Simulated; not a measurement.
C6H12O can be A, `C=COCCCC`, or B, `OC1CCCCC1`.

Program: an electronic-structure code. Geometries: PBE0-D4/def2-TZVP. ΔE: electronic, gas phase. CCSD(T)/CBS is the MP2 limit (def2-TZVPP, def2-QZVPP) plus CCSD(T) − MP2 in def2-TZVPP, frozen cores. DFT in def2-TZVPP. B3LYP here is the variant with VWN-RPA as its local correlation; programs differ in this. Each species was taken in one conformer, which may not be the lowest.

A:

Z-matrix (Å, degrees):
```
C
C 1 1.510
O 1 1.415 2 108.6
H 1 1.097 2 110.7 3 -120.0
H 1 1.097 2 111.5 3 120.4
C 2 1.524 1 114.5 3 -60.2
H 2 1.096 1 107.4 3 177.5
H 2 1.094 1 108.5 3 62.6
C 3 1.343 1 116.9 2 179.0
C 6 1.520 2 114.0 1 -61.7
H 6 1.095 2 108.3 1 176.3
H 6 1.094 2 109.0 1 61.2
C 9 1.330 3 128.2 1 0.3
H 9 1.085 3 110.2 1 -179.6
H 10 1.093 6 111.8 2 64.4
H 10 1.092 6 111.0 2 -175.9
H 10 1.094 6 111.3 2 -56.1
H 13 1.081 9 118.6 3 -179.9
H 13 1.081 9 123.6 3 0.2
```

B:

```xyz
19

O    -1.851   -0.383   -1.788
C    -1.104    0.032   -0.659
C     0.104    0.791   -1.168
C     0.992    1.251   -0.019
C     1.411    0.082    0.862
C     0.198   -0.688    1.366
C    -0.683   -1.142    0.210
H    -2.592   -0.912   -1.482
H    -1.710    0.720   -0.045
H     0.666    0.125   -1.834
H    -0.230    1.638   -1.772
H     0.448    1.984    0.590
H     1.871    1.768   -0.412
H     2.052   -0.594    0.283
H     2.012    0.437    1.704
H     0.511   -1.551    1.961
H    -0.385   -0.044    2.037
H    -0.139   -1.854   -0.422
H    -1.571   -1.662    0.587
```

Question: Which isomer does CCSD(T)/CBS put lower? Give the gap. (An estimate is asked.)

Answer: The calculation gave: B, by 117.7 kJ/mol.

Question: Give E(B) − E(A) in kJ/mol with PBE0-D4, r2SCAN-D4, B3LYP, CCSD(T)/def2-TZVPP, HF/def2-TZVPP, PBE-D4, MP2/def2-TZVPP. (Best estimate.)

Answer: Computed: PBE0-D4 -122.8, r2SCAN-D4 -108.7, B3LYP -85.8, CCSD(T)/def2-TZVPP -115.6, HF/def2-TZVPP -94.9, PBE-D4 -106.0, MP2/def2-TZVPP -127.4. None reverses the order clearly.

Largest T1 diagnostic: 0.011.

From PBE to PBE0 (25 % exact exchange), in def2-TZVPP and without D4, E(B) − E(A) moves by −17.8 kJ/mol. In def2-TZVPP, CCSD(T) changes the Hartree–Fock value by −20.8 kJ/mol (the triples alone add +1.9 kJ/mol) and MP2 changes it by −32.5 kJ/mol.

Wall-clock times of runs on species here (19 atoms): PBE-D4/def2-TZVPP single point (2 runs), 11 to 14 s each; r2SCAN-D4/def2-TZVPP single point (2 runs), 10 to 15 s each; PBE0-D4/def2-TZVPP single point (2 runs), 11 to 14 s each; MP2/def2-QZVPP single point (2 runs), 9.5 to 17 s each; PBE0-D4/def2-TZVP relaxation (2 runs), 28 to 37 s each; CCSD(T)/def2-TZVPP single point (2 runs), 34 to 41 s each. They ran on one NVIDIA H100 GPU, with 2 threads of AMD EPYC 7R13. The hosts and some GPUs were shared, and the program was a development build.
